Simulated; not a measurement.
CBrCl2F: where a starting geometry ends

The starting geometry of this gas-phase triplet was optimised with GFN2-xTB as a singlet.

```yaml
atoms:
  - { symbol: C, position_ang: [0.6609, -0.3913, -0.3979] }
  - { symbol: Br, position_ang: [0.3792, 1.3397, -1.0776] }
  - { symbol: Cl, position_ang: [0.7141, -0.6647, 1.2124] }
  - { symbol: Cl, position_ang: [-1.1226, -0.4720, 2.6230] }
  - { symbol: F, position_ang: [0.0324, -1.3154, -1.1329] }
```

Problem. Where would you expect an optimisation with PBE0-D3(BJ)/def2-SVP to take it?

Solution. It loosens into CBrClF + Cl, which stay close as a complex. Contacts that open: Cl3–Cl4 (2.32 → 2.87 Å).

The energy falls by 0.85 eV over 12 steps:

| step | E − E(last) (eV) |
| --- | --- |
| 1 | 0.852 |
| 2 | 0.295 |
| 3 | 0.079 |
| 5 | 0.009 |
| 6 | 0.003 |
| 7 | 0.001 |
| 8 | 0.001 |
| 10 | 0.000 |
| 11 | 0.000 |
| 12 | 0.000 |

Final geometry (Å):

```xyz
5

C     0.6707   -0.4221   -0.4403
Br    0.2123    1.3516   -0.8235
Cl    1.3131   -0.7572    1.1408
Cl   -1.3312   -0.3644    2.1875
F    -0.2010   -1.3115   -0.8375
```

The end wasn't checked by frequencies. Open shells are spin-unrestricted. The triplet needn't be the ground state. Run with an electronic-structure code, 6.5 min on 1 thread of AMD EPYC (Zen 3) (shared host).
